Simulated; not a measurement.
The same group exchange along the group Cl, Br, I.

Calculated with an electronic-structure code (gas phase, PBE0-D4/def2-TZVP geometries, no zero-point term in ΔE). CCSD(T)/CBS adds triple-zeta CCSD(T) − MP2 to the extrapolated MP2 energy (def2 sets, frozen cores). This one scheme is used for every species. DFT in def2-TZVPP. B3LYP here is the variant with VWN-RPA as its local correlation; programs differ in this. Elements past krypton have def2 core potentials. For Br, I outer-core shells are correlated without core-valence functions, which leaves a few kJ/mol of doubt a bond. Scalar relativity is left out up to krypton. One conformer a species, not always the lowest.

```
                                         reaction  B3LYP-D4 (kJ/mol)  revPBE-D4 (kJ/mol)
`[CH3][AlH][Cl]` + `BS` → `[CH3][AlH][BH]S` + HCl                198                 182
`[CH3][AlH][Br]` + `BS` → `[CH3][AlH][BH]S` + HBr                196                 181
  `[CH3][AlH][I]` + `BS` → `[CH3][AlH][BH]S` + HI                184                 172
```

Task: Give the CCSD(T)/CBS values in the same order. (Best estimate.)

Result: the program gave: 198, 199, 190 kJ/mol.

Largest T1 diagnostic: 0.015, for `BS`.

Wall-clock times of runs on species here (2 to 10 atoms): revPBE-D4/def2-TZVPP single point (8 runs), 0.2 to 1.8 s each; PBE0-D4/def2-TZVP vibrational analysis (8 runs), 1.5 s to 1.9 min each. They ran on 2 threads of AMD EPYC 7R13 or AMD EPYC 9R14 (where recorded). Some hosts were shared, and the program was a development build.
